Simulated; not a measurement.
Abridged output of a molecular run:

```
Functional definition: HF
1812 factors; integrals over basis functions are off by at most 1.1e-3 eV
mean field evaluation 1: about -13227.8110 eV, gradient 4.0e1 eV
mean field evaluation 2: about -13228.1560 eV, gradient 4.0e1 eV
mean field evaluation 4: about -13233.0639 eV, gradient 5.2e0 eV
mean field evaluation 8: about -13233.1815 eV, gradient 3.7e-1 eV
mean field evaluation 16: about -13233.1831 eV, gradient 1.4e-6 eV
mean field -13233.18305663 eV, -486.3105075576 hartree, gradient 1.4e-6 eV, S^2 0.000000; 0 other end points of the search recorded, 0 dependent functions left out
10 core orbitals not correlated: weight in the atoms' cores, before any rotation towards them, 1.000 or more for the frozen orbitals, at most 0.000 for the correlated occupied ones
reference -13233.18305663 eV, -486.3105075576 hartree; 16, 16 occupied and 283, 283 virtual orbitals, 1812 factors
second order -25.38189813 eV of doubles, -0.00000000 eV of singles
cycle   1  -25.79953311 eV  change   -4.2e-1 eV  update   1.2e-1
cycle   2  -26.53230673 eV  change   -7.3e-1 eV  update   3.8e-2
cycle   3  -26.68905702 eV  change   -1.6e-1 eV  update   1.9e-2
cycle   4  -26.67819548 eV  change    1.1e-2 eV  update   4.9e-3
cycle   5  -26.67786546 eV  change    3.3e-4 eV  update   2.4e-3
cycle   6  -26.67822593 eV  change   -3.6e-4 eV  update   7.7e-4
cycle   7  -26.67783435 eV  change    3.9e-4 eV  update   3.5e-4
cycle   8  -26.67777433 eV  change    6.0e-5 eV  update   1.5e-4
cycle   9  -26.67782075 eV  change   -4.6e-5 eV  update   6.2e-5
cycle  10  -26.67779225 eV  change    2.8e-5 eV  update   3.3e-5
perturbative correction -1.29787440 eV, -0.0476960044 hartree
Total energy: -13261.15872328 eV, -487.3385943444 hartree
```

Its atoms:

Cartesian coordinates in Å:
```
B 1.169 0.241 1.086
C -0.078 -0.181 0.380
C -1.469 0.259 0.736
Si 1.018 0.670 -1.148
C 0.114 -0.923 -0.886
N -0.318 -1.970 -1.434
H 2.219 -0.219 0.713
H 1.136 0.982 2.022
H -2.027 -0.610 1.101
H -1.457 1.011 1.525
H -2.020 0.648 -0.126
H 0.177 1.713 -1.779
H 2.458 0.875 -1.397
H -0.922 -2.495 -0.794
```

(1) Which basis set was used?
A. cc-pV(Q+d)Z
B. def2-TZVPPD
C. def2-TZVPP
D. def2-SVP

(2) Write the keys of the input that set method, charge and spin (a neutral closed shell needs none for the last two).

## Answers

(1) C. It gives 309 functions.

(2) 
```yaml
correlation: {method: ccsd_t}
```

Wall-clock time of a run on this molecule (14 atoms): CCSD(T)/def2-TZVPP single point, 7.9 min. It ran on 4 threads of Intel Xeon Platinum 8375C. The host was shared, and the program was a development build.
